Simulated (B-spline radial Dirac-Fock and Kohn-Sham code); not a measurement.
## Subshell cross sections of Pa⁺, photon energy 800 eV

System: the Pa⁺ ion in the configuration [Rn] 5f2 7s2.

The computed values come from a radial finite-basis atomic code: independent-particle photoionisation in a Dirac-Hartree-Slater potential with a Latter tail, all multipoles, thresholds from Dirac-Fock ΔSCF. The asymmetry parameter β is from the dipole term alone. Kinetic energies are from the vacuum level. Open shells are spread statistically over j, without multiplet splitting.

The last column is dσ/dΩ = σ/(4π) · [1 + β P₂(cos θ)] at θ = 0° from the polarisation vector of linearly polarised light.

| subshell | electrons | binding (eV) | kinetic (eV) | σ (kb) | β | dσ/dΩ (kb/sr) |
| --- | --- | --- | --- | --- | --- | --- |
| N4 (4d3/2) | 4 | 764.8 | 35.18 | 218 | 0.11 | 19.2 |
| N5 (4d5/2) | 6 | 724.8 | 75.21 | 377 | -0.35 | 19.5 |
| N6 (4f5/2) | 6 | 380.7 | 419.3 | 1150 | 0.53 | 139 |
| N7 (4f7/2) | 8 | 370.8 | 429.2 | 1500 | 0.56 | 187 |
| O1 (5s) | 2 | 325.9 | 474.1 | 23.3 | 1.48 | 4.59 |
| O2 (5p1/2) | 2 | 261.2 | 538.8 | 17.0 | 0.69 | 2.29 |
| O3 (5p3/2) | 4 | 211.3 | 588.7 | 72.1 | 0.87 | 10.7 |
| O4 (5d3/2) | 4 | 113.6 | 686.4 | 65.8 | 0.53 | 8.03 |
| O5 (5d5/2) | 6 | 106.2 | 693.8 | 103 | 0.89 | 15.5 |
| O6 (5f5/2) | 0.86 | 13.17 | 786.8 | 11.0 | 0.84 | 1.61 |
| O7 (5f7/2) | 1.14 | 12.56 | 787.4 | 14.1 | 0.88 | 2.10 |
| P1 (6s) | 2 | 61.12 | 738.9 | 5.65 | 1.57 | 1.16 |
| P2 (6p1/2) | 2 | 40.30 | 759.7 | 3.65 | 0.97 | 0.571 |
| P3 (6p3/2) | 4 | 31.68 | 768.3 | 12.8 | 1.03 | 2.07 |
| Q1 (7s) | 2 | 11.00 | 789.0 | 0.907 | 1.59 | 0.187 |

Branching ratios of the spin-orbit partners (statistical value in brackets): 4d 1.73 (1.50), 4f 1.31 (1.33), 5p 4.23 (2.00), 5d 1.57 (1.50), 5f 1.28 (1.33), 6p 3.51 (2.00).
